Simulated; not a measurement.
Exchange energies: the exact (Fock) value of the Kohn-Sham orbitals and density-functional approximations, as 100 (|E| - |E exact|)/|E exact|, negative where the magnitude is too small. Species: H 1s1; Db5+ [Rn] 5f14. All-electron calculation, non-relativistic Kohn-Sham, r2SCAN, spin-polarised, spherical densities, point nucleus; meta-GGA in the generalised Kohn-Sham scheme. Program: a radial shooting solver on a logarithmic mesh with Libxc functionals. Every spin shell is full or empty, so the densities are truly spherical. Functionals are evaluated on that one density, not self-consistently.

functional	H	Db5+
exact (hartree)	-0.310339	-534.942
LDA	-14.12	-3.37
B88	-0.66	+0.05
PBE	-1.86	-0.33
PW86	-0.09	-0.48
OPTX	-0.43	+2.21
AM05	-10.91	-3.21
SOGGA	-6.38	-1.62
B86b	-0.91	-0.03
revTPSS	+0.10	-0.88
SCAN	+0.12	-0.02
Tao-Mo	+0.16	-0.82
TASK	+0.12	-1.62

Timing: of two timed runs behind this, the shorter took 0.05 s of wall time and the longer 0.28 s, on one thread (processor not recorded).
